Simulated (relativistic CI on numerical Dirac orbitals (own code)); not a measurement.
## Ds LXXVI: sensitivity of the levels to the model

Base calculation: Dirac-Coulomb-Breit CI, orbitals from a KLI potential per configuration, a model potential for QED, unscaled Slater integrals.

Configuration list (outside the closed core [Ar] 3d10): 4s2 4p5, 4s2 4p4 4d, 4s 4p6, 4s2 4p4 4f, 4s 4p5 4d, 4s 4p5 4f, 4s2 4p3 4d 4f, 4s 4p4 4d2, 4p6 4d, 4p6 4f, 4s2 4p4 5s, 4s 4p4 4f2, 4s2 4p3 4f 5s, 4p5 4d 4f, 4s2 4p4 5p, 4s 4p4 4d 5s, 4p6 5s, 4s2 4p4 5d, 4s 4p5 5s, 4s2 4p4 5f, 4s2 4p4 5g, 4s 4p5 5p, 4p5 4f 5s, 4s2 4p4 6s, 4s 4p5 5d, 4s2 4p4 6p, 4s 4p5 5f, 4s2 4p3 4d2, 4s2 4p2 4d3, 4s2 4p2 4d2 4f, 4s 4p3 4d3, 4s 4p3 4d2 4f, 4s2 4p2 4d2 5s, 4p5 4d2, 4p4 4d3, 4p4 4d2 4f, 4p4 4d2 5s, 4s2 4p3 5s2, 4s2 4p2 4d 5s2, 4s2 4p2 4f 5s2, 4s 4p3 4d 5s2, 4s 4p3 4f 5s2, 4p5 4d 5s, 4p4 4d 4f 5s, 4p4 4d 5s2. Double excitations out of closed p, d and f shells are left out; levels of such configurations are missing from the list, as are those of other unlisted configurations, and high levels can miss mixing partners. These lack a partner that the ground configuration has and come out too high: 4s2 4p4 5p, 4s2 4p4 5d, 4s 4p5 5s, 4s2 4p4 5f, 4s2 4p4 5g.

Variants: (1) P86 correlation estimate; (2) non-relativistic limit; (3) only the first 3 configurations. Shifts of the energy above 4s2 4p5 2P°_3/2, in eV, for the lowest level and the first level of each name with at least 55 % of one term (blank where a level changes its place among those of its configuration and J or its character, or is not in the variant):

```tsv
Level	Base	Δ(1)	Δ(2)	Δ(3)
4s2 4p5 2P°_3/2	0.000	0.000	0.000	0.000
4s2 4p4 4d 4F_9/2	440.560	+0.233	-183.918	-0.932
4s2 4p4 4d 2P_1/2	449.221	+0.233	-191.197	-0.046
4s2 4p4 4d 2D_5/2	463.813	+0.234		-0.242
4s2 4p4 4f 4G°_11/2	829.043	+1.969		
4s2 4p4 4f 2F°_7/2	838.891	+1.928		
4s2 4p5 2P°_1/2	841.129	+0.056	-841.128	+0.140
```

At this charge energies of transitions that change n are usually good to better than 1 %, and those within a shell (Δn = 0) to a few per cent.

Ionisation energy from the two ground configurations alone: base 6083.76 eV; P86 correlation estimate 6085.75 eV. The NIST ASD value (theoretical) is 6080 eV.

LS names give the leading component of a level, which can be under half, so a name can repeat, a term be missing and a line seem to break the LS rules.

Time and hardware: 4 timed runs behind this needed 0.16 to 20 s of wall time each, on one thread of Intel Xeon Platinum 8375C (Ice Lake). The hosts were shared, so the times are rough.
